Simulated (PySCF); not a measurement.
Compound: In(NMe3)H3, C3H12InN.
Geometry (PBE0-D3(BJ)/def2-SVP, Å), atoms numbered from 1 in this order:
```
atom  x, y, z in Å
In1    0.1293    0.0247   -2.1732
N2    -0.0168   -0.0032    0.2272
C3     0.6056    1.2194    0.7251
C4    -1.4279   -0.0584    0.5950
C5     0.6949   -1.1842    0.7052
H6     0.5741    1.2656    1.8308
H7     0.0802    2.0949    0.3186
H8     1.6535    1.2617    0.3970
H9    -1.9534    0.8134    0.1810
H10   -1.8840   -0.9673    0.1783
H11   -1.5572   -0.0654    1.6945
H12    0.2356   -2.0894    0.2844
H13    1.7429   -1.1437    0.3767
H14    0.6694   -1.2500    1.8101
H15    1.8695    0.1366   -2.2535
H16   -0.8184    1.4725   -2.4047
H17   -0.6258   -1.5277   -2.4322
```

The calculation used TDDFT CAM-B3LYP/def2-SVPD, vertical, gas phase, core orbitals frozen in the response, def2 core potentials past Kr (PySCF 2.14.0, density-fitted response routines). Spin–orbit coupling is left out.

Frontier orbitals with the atoms that hold most of them (Löwdin shares over 4%, at most four atoms; ? is withheld):

```json
{"orbital": "LUMO+2", "ε (eV)": "1.76", "atoms": "In1 25%, H11 11%, H6 11%, H14 11%"}
{"orbital": "LUMO+1", "ε (eV)": "0.88", "atoms": "In1 73%, H17 5%, H16 5%, H15 5%"}
{"orbital": "LUMO", "ε (eV)": "0.70", "atoms": "?"}
{"orbital": "HOMO", "ε (eV)": "-8.66", "atoms": "In1 40%, H15 34%, H17 17%, H16 5%"}
{"orbital": "HOMO-1", "ε (eV)": "-8.66", "atoms": "In1 40%, H16 33%, H17 20%"}
{"orbital": "HOMO-2", "ε (eV)": "-9.29", "atoms": "N2 47%, In1 12%, C4 6%, C5 6%"}
{"orbital": "HOMO-3", "ε (eV)": "-12.50", "atoms": "C4 18%, N2 17%, C3 17%, C5 13%"}
```

Question: Give the leading atoms of the LUMO.

Answer: In1 (bonded to N and 3 H) 35%; C4 (bonded to N and 3 H) 7%; C5 (bonded to N and 3 H) 7%; C3 (bonded to N and 3 H) 7%. By element: indium 35%, carbon 21%.

Within 0.005 eV of a neighbour in this list lie HOMO-1/HOMO.

Question: How does S1 compare with the orbital gap of 9.36 eV?

Answer: S1 is at 6.24 eV (f = 0.0078), 3.12 eV below the gap, made of HOMO-1/HOMO→LUMO (≥56%), HOMO-1/HOMO→LUMO+1 (≥34%). S1/S2 lie within about 0.01 eV of each other. Without the coupling terms of the response equations the lowest excitation would equal the gap.

Question: One configuration dominates each of S5 and S7. Which, and how do the shares of the two leading atoms of either orbital change from the occupied to the empty one?

Answer: 
- S5 (7.19 eV, f 0.0069), HOMO-2→LUMO (92%): N2 47% → at most 8%, In1 12% → 35%, C4 6% → 7%
- S7 (7.76 eV, f 0.382), HOMO-2→LUMO+1 (78%): N2 47% → at most 5%, In1 12% → 73%, H17 at most 6% → 5%

Orbitals of the list HOMO-3 to LUMO+2 that lie within 0.01 eV of each other are written together with a slash and their weights summed (≥ marks a lower bound); for degenerate orbitals outside that list single weights are arbitrary.

Löwdin shares depend on the basis, the more so with diffuse functions.

The TDDFT CAM-B3LYP/def2-SVPD run behind this (17 atoms in its input) needed 79 s (wall time) on one thread of Arm Neoverse N1, with a peak memory of 1 GiB. The host was shared with other jobs, which can slow a run.
